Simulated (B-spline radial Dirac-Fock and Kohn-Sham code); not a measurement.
# Cross section and asymmetry of the 5d5/2 subshell of No²⁺

System: No²⁺ in the configuration 1s2 2s2 2p6 3s2 3p6 3d10 4s2 4p6 4d10 4f14 5s2 5p6 5d10 5f14 6s2 6p6. The computed 5d5/2 threshold is 170.8 eV; without correlation, outer thresholds are uncertain by 1 to 2 eV.

Calculated with a B-spline atomic structure program, using the independent-particle Dirac-Slater model, thresholds from Dirac-Fock. Interchannel coupling and autoionising resonances are not included, so magnitudes near threshold are approximate.

```tsv
kinetic energy (eV)	σ (Mb)	β
1.5	1.48	-0.55
1.9	1.48	-0.50
2.3	1.48	-0.43
2.9	1.48	-0.35
3.7	1.48	-0.26
4.6	1.48	-0.14
5.7	1.48	-0.02
7.2	1.47	0.13
9.0	1.45	0.29
11.2	1.42	0.47
14.0	1.37	0.67
17.5	1.30	0.87
21.9	1.21	1.09
27.4	1.08	1.30
34.2	0.927	1.49
42.8	0.760	1.65
53.5	0.594	1.73
66.9	0.446	1.69
83.7	0.326	1.44
104.7	0.241	0.92
130.9	0.188	0.19
163.6	0.164	-0.45
204.6	0.158	-0.69
255.8	0.161	-0.58
319.9	0.164	-0.29
400.0	0.164	0.04
```

The cross section has a minimum of 0.16 Mb near 205 eV kinetic energy, a Cooper minimum, where a dipole matrix element changes sign; it needs a radial node in the bound orbital. Its largest value, 1.48 Mb, lies 4 eV above threshold. β ranges from -0.69 (at 204.6 eV) to 1.73.
